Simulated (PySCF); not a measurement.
The numbers are results of PBE-D3(BJ)/def2-TZVP // B3LYP-D3(BJ)/def2-SVP (PySCF), not measurements. Isolated molecules, 0 K electronic values unless said otherwise. One relaxed conformer stands for a flexible species; it need not be the lowest. Excitations are Tamm–Dancoff values on a coarser integration grid. The basis has no diffuse functions, so Rydberg states are missing or too high.

Reference species (SMILES): `[CH3][In]([CH3])[CH3]` (neutral, multiplicity 1).

```
Quantity                                       Value
-------------------------------------------  -------
brightest of the four lowest singlets (TDA)  5.69 eV
S1 oscillator strength                         0.000
S1–T1 gap (TDA)                              0.22 eV
```

Changed species: `C[N](C)[In]([N](C)C)[CH3]` (C–N–In–N torsion 13°, N–In–N–C torsion 11°) (2 of 3 CH3 replaced by N(CH3)2; the reference has 0 of 3 CH3 replaced by N(CH3)2).

### Question
Predict the effect on the brightest of the four lowest singlets (TDA), S1 oscillator strength and S1–T1 gap (TDA).

### Answer
the brightest of the four lowest singlets (TDA) decreases by 1.93 eV, to 3.76 eV; the S1 oscillator strength hardly moves; the S1–T1 gap (TDA) stays essentially unchanged.
